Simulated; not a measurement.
Species: Cm V. Configuration: [Xe] 4f14 5d10 5f6 6s1.5 6p6 6d0.5 (fractional occupations, a model configuration). Calculated with a radial shooting solver on a logarithmic mesh with Libxc functionals: scalar-relativistic Kohn-Sham, SCAN, spin-polarised, spherical densities, finite nucleus; open shells are filled with parallel spins first (spin-orbit coupling, left out, can overturn this in heavy ions); meta-GGA in the generalised Kohn-Sham scheme; Fermi nuclear charge, rms radius 5.8153 fm.

Unscreened Slater integrals over Kohn-Sham orbitals (cm^-1). They are taken over the spin-up orbitals.

\begin{tabular}{lr}
integral & value \\ \hline
F0(6d,6d) & 92827 \\
F2(6d,6d) & 50926 \\
F4(6d,6d) & 34697 \\
F0(6d,5f) & 111640 \\
F2(6d,5f) & 39773 \\
F4(6d,5f) & 21689 \\
G1(6d,5f) & 20523 \\
G3(6d,5f) & 16553 \\
G5(6d,5f) & 12843 \\
F0(6d,6p) & 104160 \\
F2(6d,6p) & 52729 \\
G1(6d,6p) & 59115 \\
G3(6d,6p) & 37676 \\
F0(6d,6s) & 109050 \\
G2(6d,6s) & 30955 \\
F0(5f,5f) & 176020 \\
F2(5f,5f) & 88606 \\
F4(5f,5f) & 58157 \\
F6(5f,5f) & 42795 \\
F0(5f,6p) & 139960 \\
F2(5f,6p) & 62631 \\
G2(5f,6p) & 39923 \\
G4(5f,6p) & 29957 \\
F0(5f,6s) & 159020 \\
G3(5f,6s) & 49769 \\
F0(6p,6p) & 123920 \\
F2(6p,6p) & 68482 \\
F0(6p,6s) & 134230 \\
G1(6p,6s) & 84413 \\
F0(6s,6s) & 149260 \\
\end{tabular}

Derived for the open shells (J is the average intra-shell exchange parameter used in DFT+U). 5f: F4/F2 = 0.656, F6/F2 = 0.483, J = (286 F2 + 195 F4 + 250 F6)/6435 = 7363 cm^-1. 6d: Racah B = F2/49 - 5 F4/441 = 645.9 cm^-1, C = 35 F4/441 = 2754 cm^-1, C/B = 4.26, F4/F2 = 0.681, J = (F2 + F4)/14 = 6116 cm^-1.

Cost: the calculation behind this took 0.39 s of wall time on one thread (processor not recorded).
